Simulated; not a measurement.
The aim was a calculation of P (SMILES [P+]), charge +1, triplet with MP2/cc-pVTZ.

Input for the program:
Input:
```yaml
crystal:
  periodic: [false, false, false]
  atoms:
    - {symbol: P, position_ang: [0.00000000, 0.00000000, 0.00000000]}
basis:
  gaussian:
    orbitals: cc-pVTZ
total_charge: 1
magnetization: {spin_polarized: true, initial_magnetization: 4}
correlation: {method: mp2}
```

The log (banner, timings and long lists left out):

```
Functional definition: HF
192 factors; integrals over basis functions are off by at most 5.9e-5 eV
mean field evaluation 1: about -9257.4092 eV, gradient 3.8e0 eV
mean field evaluation 2: about -9257.4309 eV, gradient 3.9e0 eV
mean field evaluation 4: about -9257.5524 eV, gradient 7.0e-2 eV
mean field evaluation 8: about -9257.5524 eV, gradient 3.1e-7 eV
mean field -9257.55242440 eV, -340.2087766022 hartree, gradient 1.5e-6 eV, S^2 6.000046; 0 other end points of the search recorded, 0 dependent functions left out
5 core orbitals not correlated
reference -9257.55242440 eV, -340.2087766022 hartree; 4, 0 occupied and 25, 29 virtual orbitals, 192 factors
second order -0.63098179 eV of doubles, -0.00000000 eV of singles
Total energy: -9258.18340619 eV, -340.2319647553 hartree
```

Q: Find the mistake and give the fix.

A: 4 unpaired electrons were typed, another state of the same parity. The run ends without an error, but with the wrong result: -340.23196 Eh against -340.41435 Eh for the correct input (114.5 kcal/mol). Signs: <S^2> 6.00 in place of 2.01. Mend: 2.
```diff
 total_charge: 1
-magnetization: {spin_polarized: true, initial_magnetization: 4}
+magnetization: {spin_polarized: true, initial_magnetization: 2}
 correlation: {method: mp2}
```
